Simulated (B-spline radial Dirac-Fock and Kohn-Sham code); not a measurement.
## Conversion-electron coefficients: Og, 950 keV

Z = 118 (oganesson), transition energy 950 keV. The computed values come from a radial B-spline solver: a Dirac-Hartree-Slater potential of the neutral atom with a Latter tail (no hole, which puts coefficients of high multipoles low close above an edge), finite nucleus with surface currents. Subshells that would emit electrons below 1 keV are left out.

```
subshell  electron energy (keV)        E1        E2        E4        M1        M2
       K                 727.68   0.00839    0.0359     0.125     0.337     0.546
      L1                 903.44   0.00149    0.0105    0.0772    0.0768     0.163
      L2                 904.26  0.000509    0.0120     0.160    0.0221    0.0479
      L3                 919.16  7.92e-05  0.000636   0.00536  8.74e-05   0.00195
      M1                 937.31  0.000356   0.00276    0.0230    0.0191    0.0427
      M2                 937.79  0.000137   0.00342    0.0489   0.00616    0.0139
      M3                 941.43  2.40e-05  0.000206   0.00180  2.71e-05  0.000644
      M4                 942.26  4.53e-07  4.35e-06  0.000168  5.86e-07  1.60e-05
      M5                 942.84  5.24e-07  1.29e-06  3.35e-05  4.30e-07  9.86e-07
      N1                 946.24  0.000105  0.000832   0.00716   0.00568    0.0129
      N2                 946.50  4.05e-05   0.00103    0.0150   0.00185   0.00421
      N3                 947.56  7.39e-06  6.44e-05  0.000571  8.39e-06  0.000203
      N4                 947.97  1.67e-07  1.62e-06  6.35e-05  2.18e-07  6.02e-06
      N5                 948.13  1.93e-07  4.76e-07  1.28e-05  1.59e-07  3.64e-07
      N6                 948.67  5.05e-10  1.57e-09  3.24e-08  3.94e-10  1.36e-09
      N7                 948.71  1.04e-09  2.20e-09  1.58e-08  8.70e-10  1.61e-09
   total                           0.0112    0.0681     0.474     0.471     0.840
```

Question: For a pure M2 transition, what fraction of decays emits a photon?

Answer: 1/(1 + α) = 0.543 with the total α = 0.840; the total includes the outer subshells that are not listed.
